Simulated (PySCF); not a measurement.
Isomers of C4H9F3Si2 and their computed core-level spectra.

Level of theory: delta-SCF UKS SCAN, pcX-2 on the ionised atom, pcseg-1 elsewhere, spin-free X2C in PySCF 2.14.0. Geometries: PBE0-D3(BJ)/def2-SVP; isolated species, one conformer each.

Line lists (1s up to Mg, 2p3/2 beyond; areas count atoms within a level, one atom standing for each set equivalent by bonding):
1. C 1s: 290.28 (area 1), 290.52 (area 1), 290.76 (area 1), 298.03 (area 1) eV; F 1s: 693.77 eV; Si 2p3/2: 106.60 (area 1), 106.96 (area 1) eV
2. C 1s: 289.70 (area 2), 290.31 (area 1), 297.04 (area 1) eV; F 1s: 693.43 eV; Si 2p3/2: 106.47 (area 1), 106.85 (area 1) eV
3. C 1s: 290.43 (area 2), 291.55 (area 1), 297.95 (area 1) eV; F 1s: 693.84 eV; Si 2p3/2: 106.25 eV
4. C 1s: 290.28 (area 1), 290.34 (area 1), 290.92 (area 1), 297.06 (area 1) eV; F 1s: 693.47 eV; Si 2p3/2: 106.38 (area 1), 106.56 (area 1) eV
5. C 1s: 290.48 (area 1), 290.91 (area 2), 297.18 (area 1) eV; F 1s: 693.52 eV; Si 2p3/2: 106.53 (area 1), 106.87 (area 1) eV

Structures:
A. `[SiH2]([SiH2]C(F)(F)F)C1CC1`
B. `C[SiH2]/C=C(/[SiH3])C(F)(F)F`
C. `C[Si@H]1C[Si@H](C(F)(F)F)C1`
D. `FC(F)(F)C1C[SiH2][SiH2]C1`
E. `FC(F)(F)[Si@H]1CCC[SiH2]1`

Question: Match each list to its structure.

Answer: 
- 1 = B: another candidate has the same counts of sites, so positions decide. C 1s: 290.28 Si-methyl carbon, 290.52 alkene CH carbon, 290.76 fully substituted alkene carbon, 298.03 CF3 carbon; F 1s: 693.77 fluorine of a CF3 group (×3); Si 2p3/2: 106.60 SiH2 silicon, 106.96 SiH3 silicon.
- 2 = C: another candidate has the same counts of sites, so positions decide. C 1s: 289.70 sp3 carbon bound to silicon (×2), 290.31 Si-methyl carbon, 297.04 CF3 carbon; F 1s: 693.43 fluorine of a CF3 group (×3); Si 2p3/2: 106.47 SiH silicon, 106.85 SiH silicon.
- 3 = D: no other candidate has these counts of sites. C 1s: 290.43 sp3 carbon bound to silicon (×2), 291.55 sp3 CH carbon, 297.95 CF3 carbon; F 1s: 693.84 fluorine of a CF3 group (×3); Si 2p3/2: 106.25 SiH2 silicon (×2).
- 4 = E: another candidate has the same counts of sites, so positions decide. C 1s: 290.28 sp3 carbon bound to silicon, 290.34 sp3 carbon bound to silicon, 290.92 ring CH2 carbon, 297.06 CF3 carbon; F 1s: 693.47 fluorine of a CF3 group (×3); Si 2p3/2: 106.38 SiH2 silicon, 106.56 SiH silicon.
- 5 = A: another candidate has the same counts of sites, so positions decide. C 1s: 290.48 sp3 carbon bound to silicon, 290.91 three-membered-ring carbon (×2), 297.18 CF3 carbon; F 1s: 693.52 fluorine of a CF3 group (×3); Si 2p3/2: 106.53 SiH2 silicon, 106.87 SiH2 silicon.

For 2p shells one spin-free hole was relaxed; a mean-field spin–orbit operator and the ground-state splitting of the three 2p orbitals were then diagonalised within the shell. The shell's mean is (2 × 2p3/2 + 2p1/2)/3, and the degeneracies 2j + 1 give areas of 2:1.

Time and hardware: 5 timed runs behind this (inputs of 18 atoms) needed 85 s to 5.9 min of wall time each (median 4.1 min), on one thread of various Arm Neoverse and Intel Xeon processors. The hosts were shared with other jobs.
